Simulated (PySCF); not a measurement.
Job file and geometry (Å, from GFN2-xTB) of an NMR shielding run on SMILES CC(C)CC[O][GeH]([F])[F], C5H12F2GeO, GIAO PBE0/pcSseg-1 NMR shielding, non-relativistic, gas phase in PySCF 2.14.0, density-fitted response routines; density fitting, a coarse starting grid and PySCF grid level 2 are the driver's defaults:

```
$ OMP_NUM_THREADS=1 python probes_run.py task.json out

{"job": {"kind": "nmr", "xc": "PBE0", "basis": "pcSseg-1"}, "charge": 0, "multiplicity": 1}
C     -1.396815     1.201144    -0.235054
C     -0.800330    -0.203676    -0.236894
C     -1.836468    -1.214519    -0.722823
C     -0.297473    -0.615147     1.151047
C      0.885286     0.198425     1.664752
O      2.112215    -0.090650     0.992174
Ge     2.790253     0.318319    -0.508928
F      2.134631     1.796937    -1.130311
F      2.381503    -0.814479    -1.752084
H     -1.815544     1.427722    -1.212436
H     -2.189735     1.279881     0.506732
H     -0.639876     1.951245    -0.019022
H      0.044618    -0.218914    -0.938234
H     -2.696359    -1.224152    -0.055425
H     -2.179836    -0.957056    -1.721320
H     -1.413301    -2.215487    -0.756152
H     -1.108843    -0.510682     1.875269
H      0.003873    -1.664614     1.125783
H      0.671881     1.268617     1.603417
H      1.080609    -0.060300     2.710640
H      4.260790     0.364328    -0.400558
```

**Question.** What does the program print?

**Answer.** 
```
coarse grid: 78760 points
cycle   1  E = -2548.4854396247  dE =  1.909e-01  |g| = 1.369e+00  |ddm| = 4.063e+00
cycle   2  E = -2548.1705974409  dE =  3.148e-01  |g| = 1.975e+00  |ddm| = 1.904e+00
cycle   3  E = -2548.7212421320  dE = -5.506e-01  |g| = 1.731e-01  |ddm| = 1.240e+00
cycle   4  E = -2548.7253576125  dE = -4.115e-03  |g| = 7.443e-02  |ddm| = 1.438e-01
cycle   5  E = -2548.7262479193  dE = -8.903e-04  |g| = 2.089e-02  |ddm| = 6.023e-02
cycle   6  E = -2548.7263159211  dE = -6.800e-05  |g| = 5.101e-03  |ddm| = 1.455e-02
cycle   7  E = -2548.7263200795  dE = -4.158e-06  |g| = 1.016e-03  |ddm| = 3.824e-03
final grid: 167960 points
cycle   8  E = -2548.7262476451  dE = -4.327e-08  |g| = 1.303e-03  |ddm| = 3.067e-03
cycle   9  E = -2548.7262473409  dE =  3.042e-07  |g| = 1.809e-03  |ddm| = 2.401e-03
cycle  10  E = -2548.7262480024  dE = -6.615e-07  |g| = 1.968e-04  |ddm| = 1.336e-03
cycle  11  E = -2548.7262480092  dE = -6.735e-09  |g| = 2.461e-05  |ddm| = 1.457e-04
cycle  12  E = -2548.7262480093  dE = -1.201e-10  |g| = 7.170e-06  |ddm| = 2.515e-05
converged SCF energy = -2548.7262480093

GIAO shielding tensors (ppm)
atom      isotropic    diamagn.    paramagn.     s11        s22        s33       span
  0 C      165.436     250.060     -84.624    148.979    160.481    186.847     37.868
  1 C      160.705     248.768     -88.063    154.839    162.056    165.221     10.381
  2 C      160.384     247.473     -87.089    139.745    153.442    187.965     48.219
  3 C      141.062     251.591    -110.529    128.174    139.334    155.679     27.506
  4 C      116.402     244.890    -128.488     79.188    104.889    165.128     85.940
  5 O      266.677     400.369    -133.692    244.784    260.520    294.727     49.943
  6 Ge    1381.531    2754.649   -1373.118   1318.191   1361.812   1464.591    146.400
  7 F      335.478     477.881    -142.403    273.791    328.672    403.971    130.179
  8 F      314.642     478.832    -164.190    255.263    286.323    402.340    147.077
  9 H       30.596      31.793      -1.197     26.921     27.693     37.174     10.253
 10 H       31.425      32.146      -0.721     27.921     28.598     37.757      9.836
 11 H       30.076      33.018      -2.942     24.801     30.011     35.416     10.616
 12 H       29.631      36.652      -7.021     23.956     27.460     37.478     13.522
 13 H       30.923      30.909       0.014     27.423     28.492     36.853      9.430
 14 H       30.435      30.603      -0.168     26.137     27.794     37.373     11.236
 15 H       30.574      31.018      -0.445     25.941     28.506     37.274     11.333
 16 H       30.764      33.475      -2.711     26.548     29.807     35.937      9.390
 17 H       29.760      33.472      -3.711     25.663     29.404     34.213      8.550
 18 H       27.151      31.886      -4.735     23.053     27.008     31.392      8.339
 19 H       27.279      28.784      -1.505     21.013     27.449     33.376     12.364
 20 H       26.335      26.200       0.135     18.915     19.743     40.347     21.431
```

Relativistic effects, spin–orbit coupling among them, are left out; they matter for Ge and for the light atoms bonded to it.

Size and cost of the density-fitted run: 237 basis functions, 110 s wall time on 1 thread of an Arm Neoverse N1, shared host; peak memory 1 GiB.
